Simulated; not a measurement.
Reactions of CH₆FGaSn, SMILES `F[CH2][GaH][SnH3]`.

Gas-phase electronic energies from the program, PBE0-D4/def2-TZVP geometries. CCSD(T)/CBS is the MP2 limit (def2-TZVPP, def2-QZVPP) plus CCSD(T) − MP2 in def2-TZVPP, frozen cores. This one scheme is used for every species, atoms too. DFT in def2-TZVPP. No spin–orbit coupling; open shells (•) take unrestricted orbitals. Spin–orbit coupling would lower the free atoms: a little for C, F; clearly for Ga; strongly for Sn. Elements past krypton have def2 core potentials. Bonds to Ga, Sn are less sure, by a few kJ/mol each and by 10 to 20 or more in all where they break to atoms, as the def2 sets lack core-valence functions. Scalar relativity is left out up to krypton. One conformer a species, not always the lowest.

```csv
reaction,CCSD(T)/CBS(def2) (kJ/mol)
`F[CH2][GaH][SnH3]` + `N=CO` → `O/C=N/CF` + `[GaH2][SnH3]`,14
`F[CH2][GaH][SnH3]` + `CC(F)Cl` → `C[CH](Cl)[SnH3]` + `F[CH2][GaH][F]`,-84
`F[CH2][GaH][SnH3]` + `[F][Al]([SiH3])[Cl]` → `[SiH3][Al]([Cl])[SnH3]` + `F[CH2][GaH][F]`,101
`F[CH2][GaH][SnH3]` + `[SiH3]Cl` → `F[CH2][GaH][SiH2]Cl` + `[SnH4]`,?
`F[CH2][GaH][SnH3]` + CH₄ → `[CH3][GaH][CH2]F` + `[SnH4]`,74
`F[CH2][GaH][SnH3]` → C• + F• + Ga• + 6 H• + Sn•,2792
`F[CH2][GaH][SnH3]` + `C[SiH]1CO1` → `[SnH3][SiH]1CO1` + `[CH3][GaH][CH2]F`,?
`F[CH2][GaH][SnH3]` + `CCBNC` → `CC[BH][SnH3]` + `C[NH][GaH][CH2]F`,159
`F[CH2][GaH][SnH3]` → `[CH]F` + `[GaH2][SnH3]`,379
`F[CH2][GaH][SnH3]` + H₂S → `F[CH2][GaH][SH]` + `[SnH4]`,?
```

Fill in the missing values. (An estimate is asked.)

The calculation gave: `F[CH2][GaH][SnH3]` + `[SiH3]Cl` → `F[CH2][GaH][SiH2]Cl` + `[SnH4]`: +48.6 kJ/mol; `F[CH2][GaH][SnH3]` + `C[SiH]1CO1` → `[SnH3][SiH]1CO1` + `[CH3][GaH][CH2]F`: +45.3 kJ/mol; `F[CH2][GaH][SnH3]` + H₂S → `F[CH2][GaH][SH]` + `[SnH4]`: -45.9 kJ/mol.

Largest T1 diagnostic: 0.018, for `[CH]F`.

Wall-clock times of runs on species here (3 to 15 atoms): PBE0-D4/def2-TZVPP single point (22 runs), 0.25 to 7 s each; MP2/def2-QZVPP single point (16 runs), 5.5 to 46 s each; PBE0-D4/def2-TZVP relaxation (22 runs), 0.6 s to 4.9 min each; PBE0-D4/def2-TZVP vibrational analysis (17 runs), 1.7 s to 5.5 min each. They ran on 2 to 4 threads of various AMD EPYC, Arm Neoverse and Intel Xeon processors (where recorded). Some hosts were shared, so the times are rough. The program was a development build.
